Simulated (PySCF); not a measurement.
Species: C8H8F2.
Z-matrix (Å and degrees, PBE0-D3(BJ)/def2-SVP geometry), rows numbered from 1:
```
F 
C   1  1.3563
F   2  1.3565  1  107.67
C   2  1.5064  1  109.10  3  -118.26
C   4  1.5504  2  116.91  1  -174.60
C   5  1.5346  4   99.15  2    68.43
C   6  1.3366  5  107.01  4    35.60
C   7  1.5347  6  107.06  5    -0.01
C   8  1.5345  4   97.78  2  -177.17
C   9  1.3363  8  107.06  4    36.58
H   2  1.1015  1  108.23  3   116.73
H   4  1.1011  2  106.66  1    59.42
H   5  1.0969  4  117.17  2   -57.73
H   6  1.0904  5  124.82  4  -147.70
H   7  1.0903  6  128.04  5   176.59
H   8  1.0968  4  117.21  2    57.71
H   9  1.0903  8  124.64  4  -146.71
H  10  1.0903  5  124.65  4   146.69
```

Computed with PySCF at PBE0/def2-SVPD, non-relativistic, on one gas-phase PBE0-D3(BJ)/def2-SVP geometry that isn't relaxed in the solvent. The solvent is an IEF-PCM continuum (cavity from Bondi-type radii × 1.2), and excitations are vertical TDDFT with non-equilibrium linear response and a frozen core. The model holds no explicit solvent molecules, cavitation or dispersion.

Gas-phase singlets (H = HOMO, L = LUMO):

| state | E (eV) | λ (nm) | f | leading configuration |
| --- | --- | --- | --- | --- |
| S1 | 4.972 | 249 | 0.000 | H→L 98% |
| S2 | 5.689 | 218 | 0.012 | H-1→L 81% |
| S3 | 6.616 | 187 | 0.021 | H→L+2 96% |
| S4 | 6.894 | 180 | 0.124 | H→L+1 69% |
| S5 | 6.976 | 178 | 0.012 | H-1→L+1 90% |

How does the list change in chloroform (ε = 4.711)?

```json
{"state": "S1", "E (eV)": "4.953", "λ (nm)": "250", "f": "0.000", "leading configuration": "H→L 98%", "change by rank (eV)": "-0.019"}
{"state": "S2", "E (eV)": "5.700", "λ (nm)": "218", "f": "0.019", "leading configuration": "H-1→L 82%", "change by rank (eV)": "+0.011"}
{"state": "S3", "E (eV)": "6.634", "λ (nm)": "187", "f": "0.030", "leading configuration": "H→L+2 93%", "change by rank (eV)": "+0.018"}
{"state": "S4", "E (eV)": "6.832", "λ (nm)": "181", "f": "0.194", "leading configuration": "H→L+1 76%", "change by rank (eV)": "-0.062"}
{"state": "S5", "E (eV)": "6.971", "λ (nm)": "178", "f": "0.008", "leading configuration": "H-1→L+1 95%", "change by rank (eV)": "-0.005"}
```

What are the lowest 5 singlets in acetonitrile (ε = 35.69)?

```csv
state,E (eV),λ (nm),f,leading configuration,change by rank (eV)
S1,4.963,250,0.000,H→L 98%,-0.009
S2,5.710,217,0.018,H-1→L 82%,+0.021
S3,6.648,187,0.029,H→L+2 91%,+0.032
S4,6.856,181,0.179,H→L+1 75%,-0.038
S5,6.989,177,0.010,H-1→L+1 94%,+0.013
```

How do the frontier levels move from gas to acetonitrile?

```tsv
orbital	gas (eV)	solvent (eV)	change (eV)	Löwdin shares, gas	Löwdin shares, solvent
LUMO+2	0.80	0.97	+0.17	C6 8 %, C7 8 %, H13 8 %, H16 8 %	C2 12 %, F1 8 %, F3 8 %, H16 7 %
LUMO+1	0.54	0.74	+0.20	C9 18 %, C10 18 %, C6 15 %, C7 15 %	C9 17 %, C10 17 %, C6 16 %, C7 16 %
LUMO	-0.82	-0.62	+0.20	C7 18 %, C6 18 %, C10 16 %, C9 16 %	C7 18 %, C6 18 %, C10 16 %, C9 16 %
HOMO	-6.93	-6.74	+0.19	C9 22 %, C10 22 %, C6 20 %, C7 20 %	C9 22 %, C10 22 %, C6 21 %, C7 21 %
HOMO-1	-7.71	-7.55	+0.16	C6 15 %, C7 15 %, C9 15 %, C10 15 %	C9 16 %, C10 16 %, C6 15 %, C7 15 %
HOMO-2	-9.52	-9.48	+0.04	C2 19 %, C4 18 %, F1 14 %, F3 14 %	C4 19 %, C2 19 %, F3 12 %, F1 12 %
HOMO-3	-9.75	-9.51	+0.24	C5 17 %, C8 16 %, C10 13 %, C9 12 %	C5 17 %, C8 16 %, C10 13 %, C9 12 %
```

The HOMO–LUMO gap goes from 6.10 to 6.12 eV. Rows go by rank; for LUMO+1 and LUMO+2 the atom shares or the degeneracy differ between the runs, so the row needn't follow one orbital.

On one thread of an Arm Neoverse V1, no GPU, shared host with 32 logical CPUs at a one-minute load of 11, this took 58 s of wall time and 1.1 GiB of memory at its peak. This is the whole response run at PBE0/def2-SVPD in acetonitrile, SCF included.
